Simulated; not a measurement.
The numbers below are computed, except where a source is named.
Question: The mean radii <r> (bohr) of the occupied orbitals of an atom or ion are listed with their occupations. Level of theory: Dirac Kohn-Sham, PBE, spin-unpolarised, spherical densities, point nucleus (a radial shooting solver on a logarithmic mesh with Libxc functionals).

orbital  occ.      <r>
1s1/2       2  0.01196
2s1/2       2  0.04936
2p1/2       2  0.03949
2p3/2       4  0.05089
3s1/2       2   0.1292
3p1/2       2   0.1208
3p3/2       4   0.1412
3d3/2       4   0.1211
3d5/2       6   0.1270
4s1/2       2   0.2787
4p1/2       2   0.2759
4p3/2       4   0.3147
4d3/2       4   0.3084
4d5/2       6   0.3195
4f5/2       6   0.3021
4f7/2       8   0.3074
5s1/2       2   0.5659
5p1/2       2   0.5829
5p3/2       4   0.6629
5d3/2       4   0.7210
5d5/2       6   0.7473
6s1/2       2    1.196
6p1/2       2    1.300
6p3/2       4    1.502
5f5/2       6   0.9653
5f7/2       2   0.9860
7p1/2       2    2.971
7p3/2       1    3.333

Name the element and its charge. Open shells, if any, fill j = l - 1/2 first.

Answer: Z = 100, fermium, charge +3: Fm3+ in [Rn] 5f8 7p3. The 1s radius gives Z: for a bare nucleus <r> = (2 gamma + 1)/(2Z) with gamma = sqrt(1 - (Z/c)^2), 0.01184 bohr for Z = 100, and screening makes it slightly larger (0.01196 here). The occupations add up to 97, and the charge is Z minus that.

Run time: the calculation behind this took 0.29 s on one thread (processor not recorded).
